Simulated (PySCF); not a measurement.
PySCF job for Al(F)(Cl)2(OH2) (AlCl₂FH₂O), SMILES O.[F][Al]([Cl])[Cl] (of its parts, which are bonded in the computed structure), neutral, multiplicity 1, PBE0/pcSseg-1. Geometry optimised at B3LYP-D3(BJ)/def2-SVP. The structure was generated by enumeration; whether it is a known compound was not checked.

```python
import numpy as np
from pyscf import gto, scf, dft
from pyscf.prop.nmr import rks as nmr

mol = gto.M(
    atom='''
    Al    0.25705082   -0.08596743   -0.08086477
    F     1.72959709   -0.86873502   -0.24310215
    Cl   -0.14770239    0.79752867    1.80637874
    Cl   -0.55048011    0.80540216   -1.80329925
    O    -0.72699491   -1.75625901    0.23499817
    H    -1.11443788   -1.75795431    1.12781825
    H    -0.10853451   -2.50560595    0.17900665
    ''',
    basis='pcSseg-1',
    charge=0,
    spin=0,
    max_memory=1600,
    verbose=3,
)
mf = dft.RKS(mol, xc='pbe0')
mf.grids.level = 3
mf.conv_tol = 1e-10
mf.max_cycle = 100
mf.kernel()
n = nmr.NMR(mf)
n.verbose = 2
n.max_cycle_cphf = 60
sigma = n.kernel()
print('atom   isotropic/ppm   span/ppm')
for i, s in enumerate(sigma):
    w = np.linalg.eigvalsh((s + s.T) / 2)
    print(f'{mol.atom_symbol(i):2s}{i + 1:3d} {w.mean():14.3f} {w[2] - w[0]:11.3f}')
```

Program output:

```
converged SCF energy = -1338.7050926679
atom   isotropic/ppm   span/ppm
Al  1        476.593     128.212
F   2        341.743     119.509
Cl  3        982.625     172.896
Cl  4        986.470     167.881
O   5        280.699      62.306
H   6         27.823      20.147
H   7         27.556      20.614
```

The run converged.
